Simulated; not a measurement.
`[ZnH][S][GaH2]` + CH₃OH → `C[O][ZnH]` + `[SH][GaH2]` at 500 K and 1 bar (ligand exchange at a Zn–S bond).

Gas-phase electronic energies from the program, PBE0-D4/def2-TZVP geometries. CCSD(T)/CBS is the MP2 limit (def2-TZVPP, def2-QZVPP) plus CCSD(T) − MP2 in def2-TZVPP, frozen cores. This one scheme is used for every species. For Ga outer-core shells are correlated without core-valence functions, which leaves a few kJ/mol of doubt a bond. Scalar relativity is left out up to krypton.

```csv
species,CCSD(T)/CBS energy (Eh),H − E (kJ/mol),S (J/(mol·K))
`[ZnH][S][GaH2]`,-4101.94463,94.7,385.7
CH₃OH,-115.61712,157.0,265.4
`C[O][ZnH]`,-1893.99751,156.0,340.2
`[SH][GaH2]`,-2323.53734,87.2,313.7
```

H − E and S are ideal-gas, rigid-rotor, harmonic terms from PBE0-D4/def2-TZVP. 1 Eh = 2625.50 kJ/mol, R = 8.31446 J/(mol·K).

Question: By hand: ΔE, ΔH, ΔS and ΔG.

Answer: ΔE = (-1893.99751) + (-2323.53734) − (-4101.94463) − (-115.61712) = 0.02690 Eh = 70.6 kJ/mol. Δ(H − E) = 156.0 + 87.2 − 94.7 − 157.0 = -8.5, so ΔH = 62.1 kJ/mol. ΔS = 340.2 + 313.7 − 385.7 − 265.4 = 2.8 J/(mol·K). ΔG = 62.1 − 500 × (2.8)/1000 = 60.7 kJ/mol.

Question: By hand: the equilibrium constant, and the temperature at which ΔG would vanish if ΔH and ΔS stayed fixed.

Answer: log₁₀ K = −ΔG/(RT ln 10) = -6.3. ΔG = 0 at ΔH/ΔS = 22179 K, far beyond where these terms or the molecules hold.

The number of gas molecules stays the same, so ΔS is small and ΔH decides. A doubt of 5 kJ/mol in ΔE shifts log₁₀ K by 0.5 here. These are equilibria of isolated gas molecules and say nothing of rates. Largest T1 diagnostic: 0.017 (customary marks: 0.02 for closed shells, 0.045 for open ones).

Wall-clock times of runs on species here (5 to 7 atoms): PBE0-D4/def2-TZVPP single point (4 runs), 1.2 to 2 s each on 2 to 4 threads; CCSD(T)/def2-TZVPP single point (2 runs), 6.5 to 10 s each on 2 threads; PBE0-D4/def2-TZVP relaxation (4 runs), 6 to 15 s each on 2 to 4 threads; CCSD(T)/def2-QZVPP single point, 87 s on 2 threads. They ran on AMD EPYC 7R13 or Intel Xeon 6975P-C (where recorded). Some hosts were shared, so the times are rough. The program was a development build.
